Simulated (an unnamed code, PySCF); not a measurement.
Gas-phase reaction R1 → P1, each structure at its B3LYP-D3(BJ)/def2-TZVP stationary point, reached from a drawn start; harmonic modes at that level show minima.
R1, BFGeH6O (SMILES B[O][GeH3].F) (charge 0, multiplicity 1):
```xyz
10

O      0.3973     0.0383    -0.0842
Ge    -1.3892    -0.1460     0.2808
H     -1.5677    -1.6211     0.6440
H     -2.0992     0.2398    -1.0179
H     -1.6893     0.8066     1.4435
B      1.2790     0.8486     0.5424
H      0.9155     1.5487     1.4438
H      2.4102     0.8333     0.1635
H      0.8396    -0.9652    -1.3514
F      0.9038    -1.5828    -2.0648
```
P1, BFGeH6O (SMILES BO.[F][GeH3]) (charge 0, multiplicity 1):
```xyz
10

Ge    -1.042    -0.952    -1.088
H     -1.240    -2.029    -2.165
H     -1.106     0.470    -1.648
H     -1.948    -1.172     0.128
F      0.610    -1.195    -0.519
B      1.249     1.035     0.765
H      1.399     1.565    -0.292
H      2.151     0.541     1.372
O     -0.001     1.084     1.294
H     -0.070     0.653     2.153
```

P less R. No zero-point or thermal terms; no spin–orbit coupling. One arrangement of each flexible species, with no search for the lowest. No counterpoise correction.

Run with the unnamed code (Gaussian orbitals); PySCF for the D3/D4 terms. No computed number here is a measurement.

Q: One of these levels gives -1.99 kcal/mol for the reaction energy. Name it.
(A) HF/aug-cc-pVTZ
(B) r2SCAN-D3(BJ)/def2-TZVPPD
(C) HF/aug-cc-pVDZ
(D) PBE0/def2-TZVPPD

A: D, PBE0/def2-TZVPPD. The others give -6.34 (HF/aug-cc-pVDZ), -5.15 (HF/aug-cc-pVTZ), -3.27 (r2SCAN-D3(BJ)/def2-TZVPPD)

The unnamed code is an electronic-structure program.
